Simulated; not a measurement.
`BB(C)C` + HCl → `BB(C)Cl` + CH₄ at 400 K and 1 bar (ligand exchange at a B–C bond).

Computed with an electronic-structure code on PBE0-D4/def2-TZVP structures; ΔE is electronic, products minus reactants. CCSD(T)/CBS is the MP2 limit (def2-TZVPP, def2-QZVPP) plus CCSD(T) − MP2 in def2-TZVPP, frozen cores. This one scheme is used for every species.

```
  species  CCSD(T)/CBS energy (Eh)  H − E (kJ/mol)  S (J/(mol·K))
 `BB(C)C`               -130.47941           284.9          354.9
      HCl               -460.38127            29.6          195.4
`BB(C)Cl`               -550.43734           189.7          353.9
      CH₄                -40.46206           131.3          197.2
```

H − E and S are ideal-gas, rigid-rotor, harmonic terms from PBE0-D4/def2-TZVP, for one conformer and one mirror image of each species. 1 Eh = 2625.50 kJ/mol, R = 8.31446 J/(mol·K).

Q: By hand: ΔE, ΔH, ΔS and ΔG.

A: ΔE = (-550.43734) + (-40.46206) − (-130.47941) − (-460.38127) = -0.03872 Eh = -101.7 kJ/mol. Δ(H − E) = 189.7 + 131.3 − 284.9 − 29.6 = 6.5, so ΔH = -95.2 kJ/mol. ΔS = 353.9 + 197.2 − 354.9 − 195.4 = 0.8 J/(mol·K). ΔG = -95.2 − 400 × (0.8)/1000 = -95.5 kJ/mol.

Q: By hand: the equilibrium constant, and the temperature at which ΔG would vanish if ΔH and ΔS stayed fixed.

A: log₁₀ K = −ΔG/(RT ln 10) = 12.5. ΔH and −TΔS have one sign here, so there is no such temperature.

The number of gas molecules stays the same, so ΔS is small and ΔH decides. A doubt of 5 kJ/mol in ΔE shifts log₁₀ K by 0.7 here. Other conformers and mirror images would add mixing entropy, several J/(mol·K) or more a flexible species. These are equilibria of isolated gas molecules and say nothing of rates. Largest T1 diagnostic: 0.011 (customary marks: 0.02 for closed shells, 0.045 for open ones).

ΔS is within the doubt of such terms, so its sign, and with it that verdict, could turn.

Wall times of runs on species here (2 to 12 atoms): PBE0-D4/def2-TZVPP single point (4 runs), 0.2 to 3.3 s each; CCSD(T)/def2-QZVPP single point (2 runs), 0.95 to 4.8 s each; PBE0-D4/def2-TZVP relaxation (4 runs), 0.65 to 60 s each; MP2/def2-QZVPP single point (2 runs), 22 s each; CCSD(T)/def2-TZVPP single point (4 runs), 0.25 s to 5.7 min each; PBE0-D4/def2-TZVP vibrational analysis (4 runs), 1.5 s to 2.4 min each. They ran on 2 threads of Arm Neoverse V1 or Arm Neoverse V2 (where recorded). Some hosts were shared, and the program was a development build.
